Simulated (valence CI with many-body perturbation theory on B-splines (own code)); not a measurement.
E1 transitions of Rg¹⁰⁵⁺

Level of theory: configuration interaction combined with many-body perturbation theory (CI+MBPT): four valence electrons over a frozen Dirac-Fock core [He], a basis of 11 s, 11 p, 10 d, 8 f, 5 g, 2 h functions for each j, with the one-electron correlation potential Σ1 (screened to all orders), the two-electron term Σ2, the three-electron term Σ3, Breit, model QED; selected single and double excitations, second order for the rest, scaled by the run's own slope (own B-spline code, finite nucleus).

No measured spectrum was set against this ion. As an estimate, large intervals hold to a few tenths of a per cent, small ones and those within an open d or f shell to about a per cent. Among the levels kept, up to 1600 cm⁻¹ of a level comes from second order outside the variational space, and about a tenth of that is noise between levels of different J, which matters for small intervals. The start configuration was taken from a lighter ion of the sequence.

Lines 101 to 150 of 591 in falling wavelength, among levels below 350140 × 10³ cm⁻¹, chosen from the strongest by gf and those to the six lowest levels. Wavelengths and rates use the calculated energies. Electric multipoles are in the length gauge, E1 and E2 with the static RPA response of the core. Weak lines are less certain than strong ones. Lines between different terms over intervals too small for the method are left out, as are lines whose strength nearly cancels. The highest levels of a list are the least certain.

Levels are named by their leading jj configuration (3d3/2^4 stands for four electrons in 3d with j = 3/2), which in mixed levels can hold well under half, so a name can repeat and another be missing. Letters in brackets count levels of one name in rising energy.

```csv
λ vac (Å),Upper,Lower,A (s⁻¹),log gf,Branch %
24.39,(2s 2p1/2^2 4f5/2) J=3,(2s^2 2p1/2 4f5/2) J=2,2.23e+10,-1.86,0.0
24.37,(2s 2p1/2^2 4f7/2) J=4,(2s^2 2p1/2 4f7/2) J=3,2.70e+10,-1.66,0.0
24.35,(2s 2p1/2^2 4f7/2) J=4,(2s^2 2p1/2 4f7/2) J=4,2.02e+10,-1.79,0.0
24.32,(2s 2p1/2^2 4d5/2) J=3,(2s^2 2p1/2 4d5/2) J=3,2.18e+10,-1.87,0.0
24.32,(2s 2p1/2^2 4f5/2) J=3,(2s^2 2p1/2 4f5/2) J=3,2.14e+10,-1.88,0.0
24.30,(2s 2p1/2^2 4d5/2) J=3,(2s^2 2p1/2 4d5/2) J=2,1.29e+10,-2.10,0.0
24.27,(2s 2p1/2 2p3/2^2) J=1 [b],(2s^2 2p3/2^2) J=0,2.53e+10,-2.17,0.0
24.27,(2s 2p1/2^2 4f5/2) J=2,(2s^2 2p1/2 4f5/2) J=2,1.15e+10,-2.30,0.0
24.26,(2s 2p1/2^2 4p3/2) J=2,(2s^2 2p1/2 4p3/2) J=1,5.23e+10,-1.64,0.0
24.24,(2s 2p1/2^2 4f7/2) J=3,(2s^2 2p1/2 4f7/2) J=3,1.23e+10,-2.12,0.0
24.22,(2s 2p1/2^2 4f7/2) J=3,(2s^2 2p1/2 4f7/2) J=4,3.83e+10,-1.63,0.0
24.21,(2s 2p1/2^2 4f5/2) J=2,(2s^2 2p1/2 4f5/2) J=3,3.90e+10,-1.77,0.0
24.15,(2s 2p1/2^2 4s) J=1,(2s^2 2p1/2 4s) J=1,2.73e+10,-2.14,0.0
24.14,(2p1/2^2 2p3/2 3s) J=2,(2s 2p1/2 2p3/2 3s) J=1 [c],1.76e+10,-2.11,0.0
24.11,(2s 2p1/2^2 4d5/2) J=2,(2s 2p1/2 2p3/2 3p1/2) J=1 [c],3.27e+10,-1.85,0.0
23.99,(2s 2p1/2^2 4d3/2) J=1,(2s^2 2p1/2 4d3/2) J=2,4.72e+10,-1.91,0.0
23.97,(2s 2p1/2^2 4d3/2) J=2,(2s^2 2p1/2 4d3/2) J=2,2.63e+10,-1.95,0.0
23.93,(2s 2p1/2^2 3p3/2) J=2,(2s^2 2p1/2 3p3/2) J=1,1.58e+10,-2.17,0.0
23.93,(2s 2p1/2^2 3s) J=1,(2s^2 2p1/2 3s) J=1,3.18e+10,-2.09,0.0
23.88,(2s 2p1/2^2 4d5/2) J=2,(2s^2 2p1/2 4d5/2) J=3,4.56e+10,-1.71,0.0
23.88,(2p1/2^2 2p3/2 3s) J=2,(2s 2p1/2 2p3/2 3s) J=2 [c],2.54e+10,-1.96,0.0
23.87,(2s 2p1/2^2 4p1/2) J=0,(2s^2 2p1/2 4p1/2) J=1,7.11e+10,-2.22,0.0
23.86,(2s 2p1/2 2p3/2 3s) J=1 [b],(2s^2 2p3/2 3s) J=1,1.58e+10,-2.39,0.0
23.86,(2s 2p1/2^2 4d5/2) J=2,(2s^2 2p1/2 4d5/2) J=2,1.46e+10,-2.20,0.0
23.78,(2s 2p1/2^2 4p1/2) J=1,(2s^2 2p1/2 4p1/2) J=1,3.03e+10,-2.11,0.0
23.76,(2s 2p1/2^2 3p3/2) J=2,(2s^2 2p1/2 3p3/2) J=2,2.18e+10,-2.03,0.0
23.60,(2s 2p1/2^2 3d3/2) J=1,(2s^2 2p1/2 3d3/2) J=2,4.75e+10,-1.92,0.0
23.57,(2s 2p1/2^2 3d3/2) J=2,(2s^2 2p1/2 3d3/2) J=2,2.57e+10,-1.97,0.0
23.28,(2s 2p1/2^2 3d5/2) J=2,(2s^2 2p1/2 3d5/2) J=2,8.79e+09,-2.45,0.0
23.28,(2s 2p1/2^2 3d5/2) J=2,(2s^2 2p1/2 3d5/2) J=3,4.79e+10,-1.71,0.0
23.18,(2s 2p1/2^2 3p3/2) J=1,(2s^2 2p1/2 3p3/2) J=1,9.98e+09,-2.62,0.0
23.06,(2s 2p1/2^2 4s) J=0,(2s^2 2p1/2 4s) J=1,4.45e+10,-2.45,0.0
23.03,(2s 2p1/2^2 3p3/2) J=1,(2s^2 2p1/2 3p3/2) J=2,4.87e+10,-1.94,0.0
23.01,(2s 2p1/2^2 2p3/2) J=2,(2s^2 2p1/2 2p3/2) J=2,2.89e+10,-1.94,24.6
22.91,(2p1/2^2 2p3/2 3p1/2) J=2,(2s 2p1/2 2p3/2 3p1/2) J=1 [b],7.68e+09,-2.52,0.0
22.88,(2s 2p1/2^2 3p1/2) J=1,(2s^2 2p1/2 3p1/2) J=1,3.67e+10,-2.06,0.0
22.87,(2p1/2^2 2p3/2 3p1/2) J=1,(2s 2p1/2 2p3/2 3p1/2) J=0,1.95e+10,-2.34,0.0
22.86,(2p1/2^2 2p3/2 3p1/2) J=2,(2s 2p1/2 2p3/2 3p1/2) J=2 [c],3.94e+10,-1.81,0.0
22.78,(2p1/2^2 2p3/2 3p1/2) J=1,(2s 2p1/2 2p3/2 3p1/2) J=1 [b],3.84e+10,-2.05,0.0
22.63,(2s 2p1/2^2 2p3/2) J=2,(2s^2 2p1/2 2p3/2) J=1,3.13e+10,-1.92,26.7
22.50,(2s 2p1/2^2 3p1/2) J=0,(2s^2 2p1/2 3p1/2) J=1,9.25e+10,-2.15,0.2
22.08,(2s 2p1/2 2p3/2 3s) J=2 [c],(2s^2 2p3/2 3s) J=2,9.92e+09,-2.44,0.0
21.87,(2s 2p1/2^2 4p3/2) J=1,(2s 2p1/2 2p3/2 3s) J=2 [b],2.71e+10,-2.23,0.0
21.86,(2s 2p1/2 2p3/2 3s) J=1 [c],(2s^2 2p3/2 3s) J=2,2.11e+10,-2.34,0.0
21.81,(2p1/2^2 2p3/2 3s) J=1,(2s 2p1/2 2p3/2 3s) J=1 [b],2.17e+10,-2.33,0.0
21.41,(2p1/2^2 2p3/2^2) J=2,(2s 2p1/2 2p3/2^2) J=1 [a],3.35e+10,-1.94,0.0
21.28,(2p1/2^2 2p3/2^2) J=2,(2s 2p1/2 2p3/2^2) J=2 [b],4.05e+10,-1.86,0.0
21.23,(2p1/2^2 2p3/2 3p1/2) J=2,(2s 2p1/2 2p3/2 3p1/2) J=2 [b],9.10e+09,-2.51,0.0
21.11,(2p1/2^2 2p3/2 3p1/2) J=1,(2s 2p1/2 2p3/2 3p1/2) J=2 [b],8.07e+10,-1.79,0.0
20.42,(2s^2 2p1/2 4d5/2) J=3,(2s^2 2p3/2 3p1/2) J=2,1.65e+10,-2.14,0.0
```

The run behind this needed 1.9 min (wall time) on one thread of Arm Neoverse V1. The host was shared with other jobs, which can slow a run.
